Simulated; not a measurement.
A set of 12 reactions (redistribution), with CCSD(T)/CBS values in kJ/mol:

```csv
reaction,ΔE
`S[SiH2][SeH]` + `[AlH2][CH2][AlH2]` → `[AlH2][CH2][SiH2][SeH]` + `[AlH2][SH]`,-90.0
`[NH2][Al]([F])[SiH3]` + `C=CS[SiH2]N` → `C=CS[SiH3]` + `N[SiH2][Al]([NH2])[F]`,27.3
`N[SiH2]OC[SiH3]` + `C=C[Si](N)(O)Cl` → `[SiH3]CO[SiH2]Cl` + `C=C[Si](N)(N)O`,-5.1
`C[CH2][AlH][OH]` + `NCS[SiH3]` → `C[CH2][Al]([NH2])[OH]` + `CS[SiH3]`,-174.2
`O[Si](F)(Cl)[TeH]` + `[NH2][GeH]([OH])[SH]` → `[NH2][GeH]([SH])[TeH]` + `O[Si](O)(F)Cl`,-93.2
`C[CH2][AlH][OH]` + `C[Si](F)([SiH3])S` → `C[CH2][Al]([OH])[SH]` + `C[SiH](F)[SiH3]`,-49.0
`[OH][GeH]([SiH3])[SiH3]` + `[OH][Al]([F])[F]` → `[OH][GeH]([F])[SiH3]` + `[OH][Al]([F])[SiH3]`,108.7
`S[SiH2][SeH]` + `[CH3][GaH][CH3]` → `[CH3][GaH][SiH2]S` + `C[SeH]`,90.7
`C#[C][Al]([F])[Cl]` + `[CH3][Na]` → `C#[C][Al]([CH3])[F]` + `[Na][Cl]`,-125.3
`[O]=[V]([OH])([OH])[F]` + `C[Si](C)(C)C` → `[CH3][V](=[O])([OH])[F]` + `C[Si](C)(C)O`,21.8
`[SiH3]OB(Cl)Br` + `CCB(Cl)Cl` → `CCB(Cl)Br` + `[SiH3]OB(Cl)Cl`,0.8
`Cl[SiH2][SiH2][GeH3]` + `CS[SiH2]O` → `CS[SiH2][GeH3]` + `O[SiH2][SiH2]Cl`,27.7
```

Calculated with an electronic-structure code (gas phase, PBE0-D4/def2-TZVP geometries, no zero-point term in ΔE). CCSD(T)/CBS adds triple-zeta CCSD(T) − MP2 to the extrapolated MP2 energy (def2 sets, frozen cores). This one scheme is used for every species. Functionals use def2-TZVPP. B3LYP here is the variant with VWN-RPA as its local correlation; programs differ in this. Elements past krypton have def2 core potentials. For Br, Ga, Ge, Na, Se, Te, V outer-core shells are correlated without core-valence functions, which leaves a few kJ/mol of doubt a bond. Scalar relativity is left out up to krypton. Each species was taken in one conformer, which may not be the lowest. Close contacts that the SMILES don't draw, and that count in the energies: Se···Al 2.70 Å in `[AlH2][CH2][SiH2][SeH]`; S···Ga 2.84 Å in `[CH3][GaH][SiH2]S`.

Problem. Give the mean, mean absolute and largest difference (level minus CCSD(T)/CBS, kJ/mol) for: PBE-D4, r2SCAN-D4, PBE0-D4, ωB97X-V, ωB97M-V, B2PLYP, PBE, B3LYP, SCS-MP2/def2-TZVPP, CCSD(T)/def2-TZVPP, HF/def2-QZVPP, MP2/def2-QZVPP, SCS-MP2/def2-QZVPP, HF/CBS(def2). (Estimate.)

Solution. The calculation gave: 
```csv
level,mean,mean absolute,largest
PBE-D4,2.8,9.2,24.1
r2SCAN-D4,0.4,3.9,17.3
PBE0-D4,0.4,4.7,12.4
ωB97X-V,-0.1,4.2,-15.7
ωB97M-V,0.3,2.0,-7.7
B2PLYP,1.3,3.4,13.5
PBE,2.5,8.7,22.3
B3LYP,0.6,4.4,-13.0
SCS-MP2/def2-TZVPP,0.8,1.9,7.6
CCSD(T)/def2-TZVPP,-0.1,2.2,-6.4
HF/def2-QZVPP,-4.2,10.1,-24.2
MP2/def2-QZVPP,2.3,3.4,15.3
SCS-MP2/def2-QZVPP,0.9,1.6,5.3
HF/CBS(def2),-4.2,10.2,-24.3
```

The largest T1 diagnostic in the set is 0.032, for `[O]=[V]([OH])([OH])[F]` (customary mark 0.02).

CCSD(T)/CBS is a level of theory with its own doubt, and the functionals carry their triple-zeta basis error, so these figures describe this set and don't rank the functionals.

Wall times of runs on species here (2 to 17 atoms): PBE-D4/def2-TZVPP single point (46 runs), 0.5 to 8 s each on 2 to 4 threads, plus one NVIDIA H100 GPU for 4 of the runs; wB97X-V/def2-TZVPP single point (46 runs), 1.6 to 19 s each on 2 to 4 threads, plus one NVIDIA H100 GPU for 4 of the runs; MP2/def2-QZVPP single point (41 runs), 3.4 to 34 s each on 2 to 4 threads, plus one NVIDIA H100 GPU for 5 of the runs; PBE0-D4/def2-TZVP vibrational analysis (35 runs), 4.3 s to 3.6 min each on 2 to 4 threads, plus one NVIDIA H100 GPU for 2 of the runs. They ran on various AMD EPYC, Arm Neoverse and Intel Xeon processors (where recorded). Some hosts and some GPUs were shared, so the times are rough. The program was a development build.
